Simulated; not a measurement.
Someone proposes this structure and relaxes it. C3H9OSi (intended: SMILES [CH2][Si](C)(C)O), torsions set: C3-Si2-C4-H11 = 180 deg, C3-Si2-O5-H14 = 120 deg.

```xyz
14

C      0.4760     1.7522    -0.7848
Si    -0.0850     0.2897     0.1973
C     -1.5685    -0.5415    -0.6859
C      1.2866    -1.0102     0.4310
O     -0.4870     0.7063     1.7302
H      0.4251     2.7624    -0.4216
H      0.8801     1.6602    -1.7779
H     -2.3972     0.1488    -0.8150
H     -1.9312    -1.3897    -0.1132
H     -1.2855    -0.9011    -1.6685
H      2.1479    -0.5781     0.9295
H      1.6176    -1.4045    -0.5236
H      0.9312    -1.8403     1.0319
H     -0.0103     0.3453     2.4707
```
Charge 0, spin multiplicity 2.

Q: Describe the outcome of relaxing it with PBE0/def2-TZVP, unrestricted.

A: After 25 energy evaluations the energy has fallen by 3.13 kcal/mol and the intended bonds are there. The end point (C1): minimum. The set torsions now read -178, -172°.

Final geometry:
Bonds (Å): C1–Si2 1.850, C1–H6 1.087, C1–H7 1.087, Si2–C3 1.864, Si2–C4 1.869, Si2–O5 1.660, C3–H8 1.092, C3–H9 1.093, C3–H10 1.093, C4–H11 1.094, C4–H12 1.094, C4–H13 1.093, O5–H14 0.958; angles (°): Si2–C1–H6 122.5, Si2–C1–H7 123.5, H6–C1–H7 114.0, C1–Si2–C3 111.6, C1–Si2–C4 108.7, C1–Si2–O5 109.9, C3–Si2–C4 111.1, C3–Si2–O5 104.3, C4–Si2–O5 111.2, Si2–C3–H8 110.8, Si2–C3–H9 110.3, Si2–C3–H10 111.3, H8–C3–H9 108.0, H8–C3–H10 108.2, H9–C3–H10 108.2, Si2–C4–H11 111.5, Si2–C4–H12 110.9, Si2–C4–H13 110.8, H11–C4–H12 107.6, H11–C4–H13 107.9, H12–C4–H13 107.9, Si2–O5–H14 116.8.

At the end point <S²> = 0.75. Bonds are judged by distance (1.2 times the sum of covalent radii, 1.32 for bridging hydrogen, 1.5 where pieces are held stiffly; atoms across a flat four-ring of two O, N, S or halogen bridges, and doubly bridged s-block atoms, are not joined).
